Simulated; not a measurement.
Se3+, 31 electrons, occupied as [Ar] 3d10 4s2 4p1.

Method: scalar-relativistic Kohn-Sham, exchange-only LDA, spin-polarised, spherical densities, finite nucleus; open shells are filled with parallel spins first; Fermi nuclear charge, rms radius 4.14 fm; computed with a radial shooting solver on a logarithmic mesh with Libxc functionals.

Energy parts (hartree):
part                   energy
total             -2421.56374
kinetic            2472.37838
electron-nucleus  -5805.56008
Hartree             992.21743
exchange            -80.59947

Orbitals (lengths in bohr, moments of r in powers of bohr; r(max) is where P^2 peaks):
orbital  occ.  eigenvalue (hartree)       <r^4>   r(max)
1s up       1             -460.0248  0.00001771  0.02884
1s down     1             -460.0218  0.00001771  0.02884
2s up       1             -60.23934    0.003567   0.1647
2s down     1             -60.23771    0.003567   0.1647
2p up       3             -53.19348    0.002589   0.1317
2p down     3             -53.19094    0.002589   0.1317
3s up       1              -9.08321      0.2321   0.5028
3s down     1              -9.07912      0.2315   0.5028
3p up       3              -6.87987      0.2858   0.5003
3p down     3              -6.87500      0.2843   0.5003
3d up       5              -3.22838      0.5395   0.4510
3d down     5              -3.22102      0.5262   0.4509
4s up       1              -1.79631       14.19    1.451
4s down     1              -1.73995       14.10    1.441
4p up       1              -1.32567       25.36    1.643
4p down     0              -1.26645       25.85    1.634
4d up       0              -0.70535       105.6    2.295
4d down     0              -0.65371       121.9    2.333
5s up       0              -0.65793       321.3    3.471
5s down     0              -0.62767       355.7    3.531

The highest occupied level is 4p up at -36.073 eV. The density falls to 0.001 e/bohr^3 at r = 3.28 bohr. The spin density at the nucleus is -0.8629 e/bohr^3 (1s -0.1209, 2s 0.0322, 3s -0.0847, 4s -0.6895). Summed over all electrons, <r^2> = 18.59 bohr^2, which gives a Langevin (diamagnetic) susceptibility term of -14.7 x 10^-6 cm^3/mol. Spin moment in Bohr magnetons: 1.

Time and hardware: the calculation behind this needed 0.17 s of wall time on one thread (processor not recorded).
